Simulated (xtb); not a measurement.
Species: BF2, SMILES `F[B-]F` (charge -1, multiplicity 3).

**Question.** Give a relaxed geometry from GFN2-xTB (xtb).

**Answer.** The triplet anion relaxes to a bent minimum at this level (the atoms follow the SMILES).
Bonds (Å): F1–B2 1.537, B2–F3 1.538. Bond angles (°): F1–B2–F3 110.1.
